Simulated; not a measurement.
Values are calculated unless marked as measured or tabulated.
Rf, configuration [Rn] 5f14 6d2 7s2.

Code: a radial shooting solver on a logarithmic mesh with Libxc functionals. Model: Dirac Kohn-Sham, PBE, spin-unpolarised, spherical densities, point nucleus; open shells fill j = l - 1/2 first.

Energy parts (eV):
part                       energy
total                 -1055229.97
kinetic                1416158.30
electron-nucleus      -2840157.65
Hartree                 385284.24
exchange-correlation    -16514.86

Orbitals (lengths in bohr, moments of r in powers of bohr; <r^-3> diverges for s and p1/2; r(90%) holds 90 % of the orbital's charge):
[
 {"orbital": "1s1/2", "occ.": "2", "eigenvalue (eV)": "-157784.5", "<r^-3>": "-", "<1/r>": "158.3", "<r^4>": "9.753e-08", "r(90%)": "0.0211", "small-component weight": "1.72e-01"},
 {"orbital": "2s1/2", "occ.": "2", "eigenvalue (eV)": "-30953.23", "<r^-3>": "-", "<1/r>": "41.24", "<r^4>": "0.00001235", "r(90%)": "0.0738", "small-component weight": "4.17e-02"},
 {"orbital": "2p1/2", "occ.": "2", "eigenvalue (eV)": "-29929.72", "<r^-3>": "-", "<1/r>": "40.98", "<r^4>": "6.779e-06", "r(90%)": "0.0632", "small-component weight": "4.18e-02"},
 {"orbital": "2p3/2", "occ.": "4", "eigenvalue (eV)": "-22719.20", "<r^-3>": "55700", "<1/r>": "26.31", "<r^4>": "0.00001647", "r(90%)": "0.0792", "small-component weight": "3.32e-02"},
 {"orbital": "3s1/2", "occ.": "2", "eigenvalue (eV)": "-8104.553", "<r^-3>": "-", "<1/r>": "14.67", "<r^4>": "0.0004408", "r(90%)": "0.180", "small-component weight": "1.45e-02"},
 {"orbital": "3p1/2", "occ.": "2", "eigenvalue (eV)": "-7645.795", "<r^-3>": "-", "<1/r>": "14.52", "<r^4>": "0.0003658", "r(90%)": "0.172", "small-component weight": "1.45e-02"},
 {"orbital": "3p3/2", "occ.": "4", "eigenvalue (eV)": "-5931.453", "<r^-3>": "14600", "<1/r>": "10.61", "<r^4>": "0.0006949", "r(90%)": "0.202", "small-component weight": "1.19e-02"},
 {"orbital": "3d3/2", "occ.": "4", "eigenvalue (eV)": "-5254.537", "<r^-3>": "2630", "<1/r>": "10.51", "<r^4>": "0.0004256", "r(90%)": "0.179", "small-component weight": "1.18e-02"},
 {"orbital": "3d5/2", "occ.": "6", "eigenvalue (eV)": "-4937.175", "<r^-3>": "1863", "<1/r>": "9.847", "<r^4>": "0.0005053", "r(90%)": "0.187", "small-component weight": "1.12e-02"},
 {"orbital": "4s1/2", "occ.": "2", "eigenvalue (eV)": "-2207.628", "<r^-3>": "-", "<1/r>": "6.267", "<r^4>": "0.008466", "r(90%)": "0.374", "small-component weight": "5.51e-03"},
 {"orbital": "4p1/2", "occ.": "2", "eigenvalue (eV)": "-1995.048", "<r^-3>": "-", "<1/r>": "6.135", "<r^4>": "0.008380", "r(90%)": "0.374", "small-component weight": "5.40e-03"},
 {"orbital": "4p3/2", "occ.": "4", "eigenvalue (eV)": "-1521.512", "<r^-3>": "4121", "<1/r>": "4.802", "<r^4>": "0.01469", "r(90%)": "0.429", "small-component weight": "4.42e-03"},
 {"orbital": "4d3/2", "occ.": "4", "eigenvalue (eV)": "-1199.990", "<r^-3>": "715.3", "<1/r>": "4.632", "<r^4>": "0.01439", "r(90%)": "0.429", "small-component weight": "4.20e-03"},
 {"orbital": "4d5/2", "occ.": "6", "eigenvalue (eV)": "-1118.347", "<r^-3>": "490.4", "<1/r>": "4.396", "<r^4>": "0.01660", "r(90%)": "0.444", "small-component weight": "3.98e-03"},
 {"orbital": "4f5/2", "occ.": "6", "eigenvalue (eV)": "-694.8072", "<r^-3>": "129.6", "<1/r>": "4.168", "<r^4>": "0.01470", "r(90%)": "0.433", "small-component weight": "3.63e-03"},
 {"orbital": "4f7/2", "occ.": "8", "eigenvalue (eV)": "-671.6103", "<r^-3>": "119.0", "<1/r>": "4.079", "<r^4>": "0.01572", "r(90%)": "0.440", "small-component weight": "3.54e-03"},
 {"orbital": "5s1/2", "occ.": "2", "eigenvalue (eV)": "-522.1517", "<r^-3>": "-", "<1/r>": "2.860", "<r^4>": "0.1326", "r(90%)": "0.740", "small-component weight": "1.97e-03"},
 {"orbital": "5p1/2", "occ.": "2", "eigenvalue (eV)": "-432.8506", "<r^-3>": "-", "<1/r>": "2.738", "<r^4>": "0.1511", "r(90%)": "0.765", "small-component weight": "1.86e-03"},
 {"orbital": "5p3/2", "occ.": "4", "eigenvalue (eV)": "-306.0033", "<r^-3>": "1095", "<1/r>": "2.222", "<r^4>": "0.2688", "r(90%)": "0.884", "small-component weight": "1.47e-03"},
 {"orbital": "5d3/2", "occ.": "4", "eigenvalue (eV)": "-178.8553", "<r^-3>": "165.6", "<1/r>": "2.006", "<r^4>": "0.3954", "r(90%)": "0.975", "small-component weight": "1.24e-03"},
 {"orbital": "5d5/2", "occ.": "6", "eigenvalue (eV)": "-160.3957", "<r^-3>": "111.0", "<1/r>": "1.909", "<r^4>": "0.4658", "r(90%)": "1.02", "small-component weight": "1.16e-03"},
 {"orbital": "6s1/2", "occ.": "2", "eigenvalue (eV)": "-76.4422", "<r^-3>": "-", "<1/r>": "1.196", "<r^4>": "3.063", "r(90%)": "1.62", "small-component weight": "4.94e-04"},
 {"orbital": "6p1/2", "occ.": "2", "eigenvalue (eV)": "-48.8844", "<r^-3>": "-", "<1/r>": "1.067", "<r^4>": "4.805", "r(90%)": "1.82", "small-component weight": "4.01e-04"},
 {"orbital": "6p3/2", "occ.": "4", "eigenvalue (eV)": "-28.4861", "<r^-3>": "159.8", "<1/r>": "0.8385", "<r^4>": "11.20", "r(90%)": "2.25", "small-component weight": "2.65e-04"},
 {"orbital": "5f5/2", "occ.": "6", "eigenvalue (eV)": "-18.1602", "<r^-3>": "17.48", "<1/r>": "1.426", "<r^4>": "2.218", "r(90%)": "1.46", "small-component weight": "6.90e-04"},
 {"orbital": "5f7/2", "occ.": "8", "eigenvalue (eV)": "-15.1833", "<r^-3>": "15.52", "<1/r>": "1.381", "<r^4>": "2.631", "r(90%)": "1.52", "small-component weight": "6.55e-04"},
 {"orbital": "7s1/2", "occ.": "2", "eigenvalue (eV)": "-5.6592", "<r^-3>": "-", "<1/r>": "0.3812", "<r^4>": "248.3", "r(90%)": "4.89", "small-component weight": "5.25e-05"},
 {"orbital": "6d3/2", "occ.": "2", "eigenvalue (eV)": "-2.3855", "<r^-3>": "8.272", "<1/r>": "0.4886", "<r^4>": "191.0", "r(90%)": "4.46", "small-component weight": "8.62e-05"},
 {"orbital": "6d5/2", "occ.": "0", "eigenvalue (eV)": "-1.5542", "<r^-3>": "4.566", "<1/r>": "0.4339", "<r^4>": "348.6", "r(90%)": "5.16", "small-component weight": "6.73e-05"}
]

The highest occupied level is 6d3/2 at -2.386 eV. The density falls to 0.001 e/bohr^3 at r = 4.96 bohr. Summed over all electrons, <r^2> = 87.57 bohr^2, which gives a Langevin (diamagnetic) susceptibility term of -69.4 x 10^-6 cm^3/mol. For comparison, the ionisation energy in NIST's Atomic Spectra Database is 6.02 eV (theoretical). In exact Kohn-Sham theory the highest level is minus the ionisation energy, but local and semilocal functionals leave it too shallow, through self-interaction and a potential that decays too fast; potentials with the right tail come closer.

Beside tabulated values, note that spin-unpolarised runs miss the spin-polarisation part of the exchange energy of open shells.

Timing: the calculation behind this needed 0.26 s of wall time on one thread (processor not recorded).
